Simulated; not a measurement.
# Nudged elastic band run: Pt4Se9

Input:

```yaml
crystal:
  lattice:
    - [7.5, 0.0, 0.0]
    - [-3.75, 6.495191, 0.0]
    - [0.0, 0.0, 13.9]
  atoms:
    - { symbol: Pt, position: [-0.00225566, -0.01930974, 0.17419266] }
    - { symbol: Se, position: [0.33396081, 0.14853977, 0.26288782] }
    - { symbol: Se, position: [0.16641064, 0.31690163, 0.080605] }
    - { symbol: Pt, position: [0.00088783, 0.48232945, 0.17695878] }
    - { symbol: Se, position: [0.33597529, 0.65000568, 0.27016257] }
    - { symbol: Se, position: [0.16629334, 0.81313318, 0.08049192] }
    - { symbol: Pt, position: [0.50238826, -0.01931295, 0.17420841] }
    - { symbol: Se, position: [0.8332924, 0.14711082, 0.27007474] }
    - { symbol: Se, position: [0.66993455, 0.31689747, 0.08061129] }
    - { symbol: Pt, position: [0.50244904, 0.48545635, 0.17442076] }
    - { symbol: Se, position: [0.83348814, 0.65002345, 0.27016128] }
    - { symbol: Se, position: [0.66741276, 0.81539899, 0.07874937] }
    - { symbol: Se, position: [0.33205771, 1.14507282, 0.42446069] }
basis:
  ecutwfc: 420.0
kpoints:
  mp_grid: { grid: [2, 2, 1] }
hamiltonian:
  xc: pbe
  pseudopotentials: { kind: paw, paw: { folder: soft_1 } }
scf:
  occupations: { method: gaussian, width: 0.02 }
  lower_state_search: "off"
neb:
  images: 5
  f_tol: 0.03
  initial_path: idpp
  max_iterations: 80
  spring: 1.0
  final_atoms:
    - { symbol: Pt, position: [0.00238826, -0.01931295, 0.17420841] }
    - { symbol: Se, position: [0.3332924, 0.14711082, 0.27007474] }
    - { symbol: Se, position: [0.16993455, 0.31689747, 0.08061129] }
    - { symbol: Pt, position: [0.00244904, 0.48545635, 0.17442076] }
    - { symbol: Se, position: [0.33348814, 0.65002345, 0.27016128] }
    - { symbol: Se, position: [0.16741276, 0.81539899, 0.07874937] }
    - { symbol: Pt, position: [0.49774434, -0.01930974, 0.17419266] }
    - { symbol: Se, position: [0.83396081, 0.14853977, 0.26288782] }
    - { symbol: Se, position: [0.66641064, 0.31690163, 0.080605] }
    - { symbol: Pt, position: [0.50088783, 0.48232945, 0.17695878] }
    - { symbol: Se, position: [0.83597529, 0.65000568, 0.27016257] }
    - { symbol: Se, position: [0.66629334, 0.81313318, 0.08049192] }
    - { symbol: Se, position: [0.83205771, 1.14507282, 0.42446069] }
  order_check: true
```

Launched with:

```bash
$ dft run input.yaml --threads 4 --pin off --max-ram 10240MiB --backend cpu --events-out ev --progress --plain --runs-dir out
```

Output, in part (warnings, iteration lines):

```
NEB end point (image 0): max|allowed force component| = 5.028e-3 eV/Å (the criterion of neb.relax_end_points is 1.000e-2)
NEB end point (image 6): max|allowed force component| = 5.028e-3 eV/Å (the criterion of neb.relax_end_points is 1.000e-2)
NEB iter   1: max|band force component| = 2.203e0 eV/Å  barrier→ = 1.5566 eV  barrier← = 1.5566 eV  Δτ_max = 0.2000 Å  (98 SCF iters)
NEB iter   2: max|band force component| = 1.747e0 eV/Å  barrier→ = 1.2145 eV  barrier← = 1.2145 eV  Δτ_max = 0.2000 Å  (54 SCF iters)
NEB iter   3: max|band force component| = 1.272e0 eV/Å  barrier→ = 0.8544 eV  barrier← = 0.8544 eV  Δτ_max = 0.2000 Å  (52 SCF iters)
NEB iter   4: max|band force component| = 9.214e-1 eV/Å  barrier→ = 0.6213 eV  barrier← = 0.6213 eV  Δτ_max = 0.2000 Å  (49 SCF iters)
NEB iter   5: max|band force component| = 2.434e-1 eV/Å  barrier→ = 0.5506 eV  barrier← = 0.5506 eV  CI = image 3  Δτ_max = 0.1079 Å  (41 SCF iters)
NEB iter   6: max|band force component| = 1.765e-1 eV/Å  barrier→ = 0.5318 eV  barrier← = 0.5318 eV  CI = image 3  Δτ_max = 0.0583 Å  (46 SCF iters)
NEB iter   7: max|band force component| = 1.210e-1 eV/Å  barrier→ = 0.5255 eV  barrier← = 0.5255 eV  CI = image 3  Δτ_max = 0.0485 Å  (42 SCF iters)
NEB iter   8: max|band force component| = 5.476e-2 eV/Å  barrier→ = 0.5221 eV  barrier← = 0.5221 eV  CI = image 3  Δτ_max = 0.0342 Å  (39 SCF iters)
NEB iter   9: max|band force component| = 4.926e-2 eV/Å  barrier→ = 0.5213 eV  barrier← = 0.5213 eV  CI = image 3  Δτ_max = 0.0101 Å  (35 SCF iters)
NEB iter  10: max|band force component| = 9.220e-3 eV/Å  barrier→ = 0.5206 eV  barrier← = 0.5206 eV  CI = image 3  Δτ_max = 0.0000 Å  (372 SCF iters)
```

The forces met the threshold. By the program's own check the climbing image is a first-order saddle point (lowest curvatures found: -10.39 and 0.94 eV/Å²). Limits of this set-up: coarse k mesh, slab without dipole correction.

Final band (atoms are numbered from 1 in the order of the input):

```json
{"image": "0", "path coordinate (Å)": "0.00", "energy (eV)": "0.00", "Se2–Se13 (Å)": "2.25", "Se8–Se13 (Å)": "4.32"}
{"image": "1", "path coordinate (Å)": "0.66", "energy (eV)": "0.04", "Se2–Se13 (Å)": "2.26", "Se8–Se13 (Å)": "3.76"}
{"image": "2", "path coordinate (Å)": "1.33", "energy (eV)": "0.17", "Se2–Se13 (Å)": "2.30", "Se8–Se13 (Å)": "3.19"}
{"image": "3", "path coordinate (Å)": "2.00", "energy (eV)": "0.52", "Se2–Se13 (Å)": "2.57", "Se8–Se13 (Å)": "2.57"}
{"image": "4", "path coordinate (Å)": "2.66", "energy (eV)": "0.17", "Se2–Se13 (Å)": "3.19", "Se8–Se13 (Å)": "2.30"}
{"image": "5", "path coordinate (Å)": "3.32", "energy (eV)": "0.04", "Se2–Se13 (Å)": "3.76", "Se8–Se13 (Å)": "2.26"}
{"image": "6", "path coordinate (Å)": "3.99", "energy (eV)": "0.00", "Se2–Se13 (Å)": "4.32", "Se8–Se13 (Å)": "2.25"}
```

Run time: 11 min on 4 threads of Arm Neoverse V2, with other jobs on the host, peak memory 3.7 GiB.
